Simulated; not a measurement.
The nuclear charge of the mendelevium ion Md2+ is varied continuously with 99 electrons held in [Rn] 5f13. Method: scalar-relativistic Kohn-Sham, SCAN, spin-polarised, spherical densities, finite nucleus; open shells are filled with parallel spins first (spin-orbit coupling, left out, can overturn this in heavy ions); meta-GGA in the generalised Kohn-Sham scheme; Fermi nuclear charge, rms radius 5.89 fm (estimated from 0.836 A^(1/3) + 0.57 fm); computed with a radial shooting solver on a logarithmic mesh with Libxc functionals. By the Hellmann-Feynman theorem dE/dZ = E(electron-nucleus)/Z, the electronic potential at the nucleus (averaged over a nucleus of fixed radius). The scalar-relativistic energy here is not variational (the density holds large components alone), so the two differ by a part that grows with Z.

Z      E (hartree)  E(electron-nucleus)/Z (hartree)  HOMO  e(HOMO) (eV)  <r> HOMO (bohr)
100.6  -35244.7784                         -902.786    5f       -14.226            1.114
100.8  -35428.5301                         -906.049    5f       -17.111            1.095
101    -35612.9598                         -909.321    5f       -20.105            1.078
101.2  -35798.0693                         -912.602    5f       -23.200            1.062
101.4  -35983.8608                         -915.891    5f       -26.392            1.047
101.6  -36170.3362                         -919.191    5f       -29.675            1.033
101.8  -36357.4978                         -922.500    5f       -33.045            1.020
102    -36545.3476                         -925.819    5f       -36.501            1.007

The central difference of E at Z = 101 is -923.848 hartree, to compare with the third column; the second derivative is -17 hartree.

Run times: 8 timed runs behind this needed 0.38 to 0.67 s of wall time each (median 0.44 s), on one thread (processor not recorded).
